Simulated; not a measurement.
Basis sets compared for Hg(OMe)2 (C2H6HgO2). Charge 0, multiplicity 1. Geometry PBE-D4/def2-SVP. The program on 4 threads of Intel Xeon Platinum 8259CL on a shared host; times are rough, and most runs start from earlier orbitals.

```
atom    x (Å)    y (Å)    z (Å)
 Hg1   0.6897  -0.1838  -0.1234
  O2   1.4020   1.6047   0.4174
  C3   0.6409   2.7549   0.1175
  H4  -0.3515   2.7913   0.6305
  H5   0.4605   2.9131  -0.9741
  H6   1.2248   3.6312   0.4801
  O7   0.2365  -2.0420  -0.7066
  C8  -0.8439  -2.7009  -0.0814
  H9  -1.8345  -2.2104  -0.2475
 H10  -0.7188  -2.8409   1.0205
 H11  -0.9056  -3.7172  -0.5330
```

In the def2 sets Hg takes a core potential; there is no spin–orbit coupling. HSE06 is defined as in plane-wave codes, on full-range PBE exchange.

Binding counts from free atoms (Hg singlet, O triplet, C triplet, H doublet) in the same basis, without a counterpoise term.

```json
{"level": "PBE-D4/def2-SVP", "functions": "118", "energy (Eh)": "-383.2960", "HOMO (eV)": "-5.62", "LUMO (eV)": "-2.26", "binding per atom (eV)": "3.51", "wall time": "1.4 s"}
{"level": "PBE-D4/def2-TZVP", "functions": "203", "energy (Eh)": "-383.5797", "HOMO (eV)": "-5.84", "LUMO (eV)": "-2.42", "binding per atom (eV)": "3.50", "wall time": "2.1 s"}
{"level": "PBE0-D4/def2-SVP", "functions": "118", "energy (Eh)": "-383.2590", "HOMO (eV)": "-7.22", "LUMO (eV)": "-1.33", "binding per atom (eV)": "3.40", "wall time": "1.9 s"}
{"level": "PBE0-D4/def2-TZVP", "functions": "203", "energy (Eh)": "-383.5396", "HOMO (eV)": "-7.40", "LUMO (eV)": "-1.46", "binding per atom (eV)": "3.39", "wall time": "3.4 s"}
{"level": "HSE06-D4/def2-TZVP (with forces)", "functions": "203", "energy (Eh)": "-383.5272", "HOMO (eV)": "-6.99", "LUMO (eV)": "-1.84", "binding per atom (eV)": "3.39", "wall time": "6 s"}
```

Estimate the rows for PBE-D4/def2-TZVPD, PBE0-D4/def2-TZVPD, HSE06-D4/def2-TZVPD.


```json
{"level": "PBE-D4/def2-TZVPD", "functions": "254", "energy (Eh)": "-383.5828", "HOMO (eV)": "-5.90", "LUMO (eV)": "-2.48", "binding per atom (eV)": "3.50", "wall time": "3.6 s"}
{"level": "PBE0-D4/def2-TZVPD", "functions": "254", "energy (Eh)": "-383.5424", "HOMO (eV)": "-7.44", "LUMO (eV)": "-1.54", "binding per atom (eV)": "3.39", "wall time": "4.9 s"}
{"level": "HSE06-D4/def2-TZVPD", "functions": "254", "energy (Eh)": "-383.5300", "HOMO (eV)": "-7.03", "LUMO (eV)": "-1.91", "binding per atom (eV)": "3.40", "wall time": "5.5 s"}
```
